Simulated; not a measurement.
Mt, configuration [Rn] 5f14 6d6 7s2 7p1 (a chosen configuration; the ground configuration is not known).

Method: scalar-relativistic Kohn-Sham, exchange-only r2SCAN, spin-polarised, spherical densities, finite nucleus; open shells are filled with parallel spins first (spin-orbit coupling, left out, can overturn this in heavy ions); meta-GGA in the generalised Kohn-Sham scheme; Fermi nuclear charge, rms radius 6.02 fm (estimated from 0.836 A^(1/3) + 0.57 fm); computed with a radial shooting solver on a logarithmic mesh with Libxc functionals.

Energy parts (hartree):
part                    energy
total              -43587.6222
kinetic             56391.1135
electron-nucleus  -114996.0493
Hartree             15657.2747
exchange             -639.9612

Orbitals (lengths in bohr, moments of r in powers of bohr):
| orbital | occ. | eigenvalue (hartree) | <r^2> |
|---|---|---|---|
| 1s down | 1 | -6565.444 | 0.0001548 |
| 1s up | 1 | -6565.444 | 0.0001548 |
| 2s up | 1 | -1320.329 | 0.002258 |
| 2s down | 1 | -1320.322 | 0.002258 |
| 2p up | 3 | -1011.138 | 0.002286 |
| 2p down | 3 | -1011.132 | 0.002286 |
| 3s up | 1 | -351.7713 | 0.01463 |
| 3s down | 1 | -351.7705 | 0.01463 |
| 3p up | 3 | -268.7303 | 0.01720 |
| 3p down | 3 | -268.7293 | 0.01720 |
| 3d up | 5 | -215.1569 | 0.01465 |
| 3d down | 5 | -215.1532 | 0.01465 |
| 4s up | 1 | -99.16230 | 0.06549 |
| 4s down | 1 | -99.15792 | 0.06549 |
| 4p up | 3 | -72.19968 | 0.08151 |
| 4p down | 3 | -72.19670 | 0.08151 |
| 4d up | 5 | -51.69730 | 0.08803 |
| 4d down | 5 | -51.69303 | 0.08802 |
| 4f up | 7 | -32.24980 | 0.08044 |
| 4f down | 7 | -32.24528 | 0.08044 |
| 5s up | 1 | -24.96267 | 0.2580 |
| 5s down | 1 | -24.94850 | 0.2581 |
| 5p up | 3 | -16.14714 | 0.3414 |
| 5p down | 3 | -16.13581 | 0.3416 |
| 5d up | 5 | -8.77226 | 0.4432 |
| 5d down | 5 | -8.76259 | 0.4428 |
| 6s up | 1 | -4.31037 | 1.132 |
| 6s down | 1 | -4.26132 | 1.112 |
| 6p up | 3 | -2.05611 | 1.800 |
| 5f up | 7 | -1.97989 | 0.7089 |
| 5f down | 7 | -1.95797 | 0.6965 |
| 6p down | 3 | -1.94949 | 1.749 |
| 7s up | 1 | -0.40317 | 7.456 |
| 6d up | 5 | -0.35383 | 4.159 |
| 7s down | 1 | -0.28581 | 8.290 |
| 6d down | 1 | -0.21152 | 4.444 |
| 7p up | 1 | -0.07396 | 21.54 |

The highest occupied level is 7p up at -2.012 eV. Summed over all electrons, <r^2> = 95.17 bohr^2, which gives a Langevin (diamagnetic) susceptibility term of -75.4 x 10^-6 cm^3/mol. The density falls to 0.001 e/bohr^3 at r = 4.85 bohr. Spin moment in Bohr magnetons: 5. The spin density at the nucleus is 8.8 e/bohr^3 (1s 0.0, 2s -14.6, 3s 8.7, 4s 16.5, 5s 0.3, 6s -235.7, 7s 233.5). The electron density at the nucleus is 3.074e+07 e/bohr^3 (large components only).

Cost: the calculation behind this took 0.34 s on one thread (processor not recorded).
